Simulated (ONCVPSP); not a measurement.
polonium, ONCV: configuration errors across variants

| Quantity | Value |
| --- | --- |
| Element | Po (Z = 84) |
| Generator | ONCVPSP 4.0.1 |
| Type | optimised norm-conserving Vanderbilt (ONCV) |
| Functional | PBE |
| Relativity | scalar-relativistic |
| Frozen core | [Xe] |
| Valence charge | 30 |
| Reference configuration | 4f14 5d10 6s2 6p2.5 (charge +1.5) |
| Partial waves | 6s: rc 1.90 bohr, ncon 3, nbas 6, qcut 3.4 1/bohr, 2 projectors, debl 1.9 Ha; 6p: rc 2.45 bohr, ncon 4, nbas 7, qcut 3.4 1/bohr, 2 projectors, debl 2.5 Ha; 5d: rc 1.25 bohr, ncon 4, nbas 7, qcut 7.5 1/bohr, 2 projectors, debl 2.8 Ha; 4f: rc 0.50 bohr, ncon 4, nbas 9, qcut 39.8 1/bohr, 2 projectors, debl 2.7 Ha |
| Local potential | polynomial inside 0.50 bohr (lpopt 5, dvloc0 0 Ha) |
| Core correction | Teter function, fcfact 3.5, rcfact 1.3 |

In the f channel the program set the typed energies aside and used -6.854, 0.250 Ha.

All-electron excitation energies from the reference (eV): (1) 4f14 5d10 6s2 6p4 -16.684; (2) 4f14 5d10 6s2 6p3 -7.474; (3) 4f14 5d10 6s2 6p2 9.521; (4) 4f14 5d10 6s0 6p6 6.547.

3 further variants failed, have other tests or too few solved ones, and are left out.

A true bound ghost makes a file unfit for plane-wave use even where its test errors are small: the radial tests pick states by their node count and pass the ghost by.

Errors AE − PS in meV (a dash: test not solved or not reliable):

| change | (1) | (2) | (3) | (4) | bound ghosts | GHOST(+) flags above zero |
| --- | --- | --- | --- | --- | --- | --- |
| base | +7.3 | +3.6 | -4.8 | -11 | s, p | s, d |
| s: qcut 2.2; p: qcut 2.2; d: qcut 4.8; f: qcut 25.5 | +6.4 | +3.4 | -5.1 | -16 | s, p | d |
| d: qcut 7.6; f: qcut 40.1 | +7.3 | +3.6 | -4.8 | -11 | s, p | s, d |

Give the same row for: s: qcut 2.9; p: qcut 2.9; d: qcut 6.5; f: qcut 34.3.

+6.7, +3.5, -5.0, -6.2; bound ghosts: s, p; GHOST(+) flags above zero: s, d.

Run times: 4 timed runs behind this took 7.4 to 7.8 s of wall time each, on one thread (processor not recorded).
